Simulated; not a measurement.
All-electron atom: Mn I in [Ar] 3d5 4s2.

Method: non-relativistic Kohn-Sham, PBEsol, spin-polarised, spherical densities, point nucleus; open shells are filled with parallel spins first; computed with a radial shooting solver on a logarithmic mesh with Libxc functionals.

Energy parts (hartree):
| part | energy |
|---|---|
| total | -1149.64430 |
| kinetic | 1148.60662 |
| electron-nucleus | -2733.45336 |
| Hartree | 485.85718 |
| exchange-correlation | -50.65474 |

Orbitals (lengths in bohr, moments of r in powers of bohr; <r^-3> diverges for s and p1/2; r(max) is where P^2 peaks):
[
 {"orbital": "1s up", "occ.": "1", "eigenvalue (hartree)": "-233.9463", "r(max)": "0.04056", "<r^-3>": "-"},
 {"orbital": "1s down", "occ.": "1", "eigenvalue (hartree)": "-233.9463", "r(max)": "0.04056", "<r^-3>": "-"},
 {"orbital": "2s up", "occ.": "1", "eigenvalue (hartree)": "-26.89405", "r(max)": "0.2355", "<r^-3>": "-"},
 {"orbital": "2s down", "occ.": "1", "eigenvalue (hartree)": "-26.81285", "r(max)": "0.2353", "<r^-3>": "-"},
 {"orbital": "2p up", "occ.": "3", "eigenvalue (hartree)": "-23.05211", "r(max)": "0.1896", "<r^-3>": "403.2"},
 {"orbital": "2p down", "occ.": "3", "eigenvalue (hartree)": "-22.99109", "r(max)": "0.1894", "<r^-3>": "404.9"},
 {"orbital": "3s up", "occ.": "1", "eigenvalue (hartree)": "-3.14041", "r(max)": "0.7435", "<r^-3>": "-"},
 {"orbital": "3s down", "occ.": "1", "eigenvalue (hartree)": "-2.95336", "r(max)": "0.7445", "<r^-3>": "-"},
 {"orbital": "3p up", "occ.": "3", "eigenvalue (hartree)": "-2.04611", "r(max)": "0.7547", "<r^-3>": "49.66"},
 {"orbital": "3p down", "occ.": "3", "eigenvalue (hartree)": "-1.86175", "r(max)": "0.7565", "<r^-3>": "48.77"},
 {"orbital": "3d up", "occ.": "5", "eigenvalue (hartree)": "-0.31026", "r(max)": "0.7561", "<r^-3>": "4.154"},
 {"orbital": "3d down", "occ.": "0", "eigenvalue (hartree)": "-0.14712", "r(max)": "0.7703", "<r^-3>": "3.688"},
 {"orbital": "4s up", "occ.": "1", "eigenvalue (hartree)": "-0.20026", "r(max)": "2.475", "<r^-3>": "-"},
 {"orbital": "4s down", "occ.": "1", "eigenvalue (hartree)": "-0.16239", "r(max)": "2.705", "<r^-3>": "-"},
 {"orbital": "4p up", "occ.": "0", "eigenvalue (hartree)": "-0.05682", "r(max)": "3.280", "<r^-3>": "1.857"},
 {"orbital": "4p down", "occ.": "0", "eigenvalue (hartree)": "-0.04376", "r(max)": "3.669", "<r^-3>": "1.215"}
]

The highest occupied level is 4s down at -4.419 eV. The density falls to 0.001 e/bohr^3 at r = 4.57 bohr. Spin moment in Bohr magnetons: 5.

The run behind this needed 0.16 s of wall time on one thread (processor not recorded).
